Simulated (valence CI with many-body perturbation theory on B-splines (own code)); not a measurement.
# Rf89+: calculated level list

Method: configuration interaction combined with many-body perturbation theory (CI+MBPT): five valence electrons over a frozen Dirac-Fock core [Ne], a basis of 9 s, 9 p, 8 d, 6 f, 3 g, 1 h functions for each j, with the one-electron correlation potential Σ1 (screened to all orders), the two-electron term Σ2, the three-electron term Σ3, Breit, model QED; selected single and double excitations, second order for the rest (own B-spline code, finite nucleus).

The last digits are not significant, and no measured levels were compared; by estimate large intervals hold to a few tenths of a per cent, small ones and those within an open d or f shell to about a per cent. Among the levels kept, up to 1200 cm⁻¹ of a level comes from second order outside the variational space, and about a tenth of that is noise between levels of different J, which matters for small intervals.

Levels 1 to 34 of 34, with energies above the lowest level, (3s^2 3p1/2^2 3p3/2) J=3/2. "Leading %" is the weight of the configuration and term that name the level; weights of strongly mixed levels are sums over their largest components and can fall short. In the jj column 3d3/2^4 stands for four electrons in 3d with j = 3/2. Lifetimes count E1, E2, E3, M1 and M2 decay at the calculated energies, and are blank where another channel may lead or the interval is too uncertain; long ones can be off by a factor of two.

| No. | Configuration | Term | J | E (eV) | Leading % | Leading jj | Lifetime | Second component |
| --- | --- | --- | --- | --- | --- | --- | --- | --- |
| 1 | 3s2.3p3 | 2P° | 3/2 | 0.0 | 50 | 3s^2 3p1/2^2 3p3/2 (100 %) |  | 28 % 3s2.3p3 2D° |
| 2 | 3s2.3p2.3d | 2D | 3/2 | 358.5 | 43 | 3s^2 3p1/2^2 3d3/2 (100 %) | 34.6 ps | 32 % 3s2.3p2.3d 4F |
| 3 | 3s2.3p2.3d | 2D | 5/2 | 769.0 | 37 | 3s^2 3p1/2^2 3d5/2 (100 %) | 522 fs | 18 % 3s2.3p2.3d 4D |
| 4 | 3s2.3p3 | 4S° | 3/2 | 1948.6 | 55 | 3s^2 3p1/2 3p3/2^2 (100 %) | 15.7 ps | 44 % 3s2.3p3 2D° |
| 5 | 3s2.3p3 | 2D° | 5/2 | 1964.3 | 100 | 3s^2 3p1/2 3p3/2^2 (100 %) | 23.8 ps |  |
| 6 | 3s2.3p3 | 2P° | 1/2 | 1989.2 | 100 | 3s^2 3p1/2 3p3/2^2 (100 %) | 25.3 ps |  |
| 7 | 3s.3p4 | 4P | 5/2 | 2258.5 | 62 | 3s 3p1/2^2 3p3/2^2 (92 %) | 136 fs | 30 % 3s.3p4 2D |
| 8 | 3s2.3p2.3d | 4F | 3/2 | 2288.5 | 24 | 3s^2 3p1/2 3p3/2 3d3/2 (63 %) | 158 fs | 20 % 3s2.3p2.3d 2P |
| 9 | 3s2.3p2.3d | 4F | 5/2 | 2299.7 | 47 | 3s^2 3p1/2 3p3/2 3d3/2 (97 %) | 16.4 ps | 41 % 3s2.3p2.3d 2F |
| 10 | 3s2.3p2.3d | 4D | 1/2 | 2301.0 | 35 | 3s^2 3p1/2 3p3/2 3d3/2 (55 %) | 133 fs | 30 % 3s.3p4 2S |
| 11 | 3s2.3p2.3d | 4D | 1/2 | 2309.1 | 45 | 3s^2 3p1/2 3p3/2 3d3/2 (68 %) | 426 fs | 21 % 3s.3p4 2S |
| 12 | 3s2.3p2.3d | 4D | 3/2 | 2311.4 | 23 | 3s^2 3p1/2 3p3/2 3d3/2 (75 %) | 118 fs | 22 % 3s2.3p2.3d 2D |
| 13 | 3s2.3p2.3d | 2G | 7/2 | 2316.6 | 58 | 3s^2 3p1/2 3p3/2 3d3/2 (100 %) | 95.5 ps | 25 % 3s2.3p2.3d 2F |
| 14 | 3s2.3p2.3d | 2D | 5/2 | 2369.7 | 37 | 3s^2 3p1/2 3p3/2 3d3/2 (95 %) | 12.9 fs | 24 % 3s2.3p2.3d 2F |
| 15 | 3s2.3p2.3d | 2P | 1/2 | 2393.7 | 31 | 3s^2 3p1/2 3p3/2 3d3/2 (77 %) | 8.58 fs | 25 % 3s2.3p2.3d 4P |
| 16 | 3s2.3p2.3d | 2D | 3/2 | 2401.4 | 22 | 3s^2 3p1/2 3p3/2 3d3/2 (62 %) | 5.69 fs | 21 % 3s.3p4 2P |
| 17 | 3s.3p3.3d | 4D° | 5/2 | 2612.0 | 28 | 3s 3p1/2^2 3p3/2 3d3/2 (97 %) | 3.06 ps | 15 % 3s.3p3.3d 6D° |
| 18 | 3s.3p3.3d | 4D° | 3/2 | 2614.4 | 29 | 3s 3p1/2^2 3p3/2 3d3/2 (96 %) | 631 fs | 18 % 3s.3p3.3d 6D° |
| 19 | 3s.3p3.3d | 4P° | 1/2 | 2619.8 | 47 | 3s 3p1/2^2 3p3/2 3d3/2 (99 %) | 2.97 ps | 23 % 3s.3p3.3d 6D° |
| 20 | 3s.3p3.3d | 2F° | 7/2 | 2629.8 | 28 | 3s 3p1/2^2 3p3/2 3d3/2 (99 %) | 3.99 ps | 21 % 3s.3p3.3d 4F° |
| 21 | 3s.3p3.3d | 2D° | 3/2 | 2652.0 | 19 | 3s 3p1/2^2 3p3/2 3d3/2 (79 %) | 113 fs | 11 % 3s.3p3.3d 4D° |
| 22 | 3s2.3p.3d2 | 4G° | 5/2 | 2654.0 | 32 | 3s^2 3p1/2 3d3/2^2 (63 %) | 214 fs | 24 % 3s2.3p.3d2 2F° |
| 23 | 3s.3p3.3d | 4D° | 1/2 | 2672.5 | 36 | 3s 3p1/2^2 3p3/2 3d3/2 (77 %) | 44.5 fs | 25 % 3s.3p3.3d 2P° |
| 24 | 3s2.3p2.3d | 4D | 7/2 | 2688.9 | 48 | 3s^2 3p1/2 3p3/2 3d5/2 (100 %) | 23.3 ps | 36 % 3s2.3p2.3d 4F |
| 25 | 3s.3p3.3d | 2F° | 5/2 | 2696.9 | 19 | 3s 3p1/2^2 3p3/2 3d3/2 (65 %) | 11.3 fs | 17 % 3s2.3p.3d2 4G° |
| 26 | 3s2.3p2.3d | 2G | 9/2 | 2706.7 | 66 | 3s^2 3p1/2 3p3/2 3d5/2 (100 %) | 262 ps | 34 % 3s2.3p2.3d 4F |
| 27 | 3s2.3p2.3d | 2P | 3/2 | 2710.7 | 48 | 3s^2 3p1/2 3p3/2 3d5/2 (99 %) | 618 fs | 22 % 3s2.3p2.3d 4P |
| 28 | 3s2.3p2.3d | 2F | 5/2 | 2716.0 | 41 | 3s^2 3p1/2 3p3/2 3d5/2 (100 %) | 724 fs | 24 % 3s2.3p2.3d 2D |
| 29 | 3s2.3p2.3d | 4P | 5/2 | 2738.8 | 41 | 3s^2 3p1/2 3p3/2 3d5/2 (99 %) | 257 fs | 39 % 3s2.3p2.3d 2D |
| 30 | 3s2.3p2.3d | 2F | 7/2 | 2745.4 | 69 | 3s^2 3p1/2 3p3/2 3d5/2 (100 %) | 306 fs | 17 % 3s2.3p2.3d 4F |
| 31 | 3s2.3p.3d2 | 2P° | 1/2 | 2757.4 | 39 | 3s^2 3p1/2 3d3/2^2 (77 %) | 8.91 fs | 28 % 3s2.3p.3d2 4D° |
| 32 | 3s2.3p2.3d | 2D | 3/2 | 2759.6 | 59 | 3s^2 3p1/2 3p3/2 3d5/2 (100 %) | 430 fs | 24 % 3s2.3p2.3d 2P |
| 33 | 3s2.3p2.3d | 2P | 1/2 | 2763.1 | 54 | 3s^2 3p1/2 3p3/2 3d5/2 (99 %) | 338 fs | 39 % 3s2.3p2.3d 2S |
| 34 | 3s2.3p.3d2 | 2D° | 3/2 | 2767.1 | 33 | 3s^2 3p1/2 3d3/2^2 (76 %) | 5.80 fs | 24 % 3s2.3p.3d2 4F° |

The ionisation energy to 3s2.3p2 3P_0 of the next ion comes out as 13577 eV (NIST: 13600 ± 300 eV (theoretical)). All 34 levels together are meant to be complete up to 2867.6 eV.

The calculation behind this took 57 s (wall time) on one thread of Arm Neoverse N1. The host was shared with other jobs.
